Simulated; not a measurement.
Reaction (formal exchange of groups at the Al–Cl bond): `[AlH2][Cl]` + `C=C(Cl)[SiH2]S` → `C=[C]([AlH2])[SiH2]S` + Cl₂

Program: an electronic-structure code. Geometries: PBE0-D4/def2-TZVP. ΔE: electronic, gas phase. CCSD(T)/CBS adds triple-zeta CCSD(T) − MP2 to the extrapolated MP2 energy (def2 sets, frozen cores). This one scheme is used for every species. Functionals use def2-TZVPP. One conformer a species, not always the lowest. Close contacts that the SMILES don't draw, and that count in the energies: S···Al 2.57 Å in `C=[C]([AlH2])[SiH2]S`.

```tsv
level	ΔE (kcal/mol)
BHLYP-D4	62.8
B2PLYP	62.5
r2SCAN0	62.3
HF/def2-SVP	71.8
MP2/def2-TZVPP	64.6
SCS-MP2/def2-TZVPP	63.7
CCSD/def2-TZVPP	62.8
HF/def2-QZVPP	69.1
```

Task: What does CCSD(T)/CBS give? (Best estimate.)

Result: the program gave: +61.1 kcal/mol. The listed levels differ from it by 1.7, 1.4, 1.2, 10.7, 3.5, 2.6, 1.7, 8.0 kcal/mol.

Largest T1 diagnostic among the species: 0.012.

At CCSD(T), def2-SVP lies +4.1 kcal/mol from the extrapolated value and def2-TZVPP +0.5 kcal/mol. In def2-TZVPP, CCSD(T) changes the Hartree–Fock value by −8.1 kcal/mol (the triples alone add −1.3 kcal/mol) and MP2 changes it by −5.0 kcal/mol. The D4 term adds −1.4 kcal/mol with B3LYP and −0.7 kcal/mol with PBE0; it sums over pairs of atoms, weighted by their polarisabilities, and B3LYP, whose exchange is more repulsive, gets the larger term.

B3LYP here is the variant with VWN-RPA as its local correlation; programs differ in this.

CCSD(T)/CBS has its own doubt, a few kJ/mol and more with outer-core shells, so smaller differences from it don't rank the levels.

Wall-clock times of runs on species here (2 to 12 atoms): PBE0-D4/def2-TZVPP single point (4 runs), 0.5 to 3.8 s each on 2 to 4 threads; BHLYP-D4/def2-TZVPP single point (4 runs), 0.55 to 3.9 s each on 2 to 4 threads; MP2/def2-QZVPP single point (2 runs), 27 to 34 s each on 4 threads; PBE0-D4/def2-TZVP vibrational analysis (4 runs), 2.9 s to 3.7 min each on 2 to 4 threads. They ran on various AMD EPYC and Arm Neoverse processors (where recorded). Some hosts were shared with other jobs. The program was a development build.
